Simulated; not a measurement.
H5NSi2, SMILES `N[Si][SiH3]` (lower singlet) (charge 0, multiplicity 1). This singlet lies 1.40 eV below the relaxed triplet at the level frozen-core CCSD(T)/cc-pVTZ.

Cartesian coordinates (Å):
SMILES: [SiH3][Si]N
```xyz
8

N     -1.7240    -0.2247    -0.1943
Si    -0.5231    -0.4142    -1.3962
Si     1.3119     0.1485     0.0626
H     -2.7001    -0.3763    -0.4029
H     -1.5820     0.0380     0.7698
H      2.2957    -0.9707     0.1513
H      0.8613     0.4635     1.4559
H      2.0602     1.3358    -0.4462
```
Charge 0, spin multiplicity 1.

The restricted HF start is unstable towards unrestricted orbitals.

### Question
Give the natural occupations of the active orbitals, the CASSCF energy and the corrected energy for frozen-core SC-NEVPT2@CASSCF(6e,6o)/cc-pVTZ // PBE0-D3(BJ)/def2-TZVP.

### Answer

```yaml
natural_occupations: 1.98, 1.98, 1.97, 0.03, 0.02, 0.02
CASSCF energy: -635.3309 Ha
corrected_energy: -635.6801 Ha
```
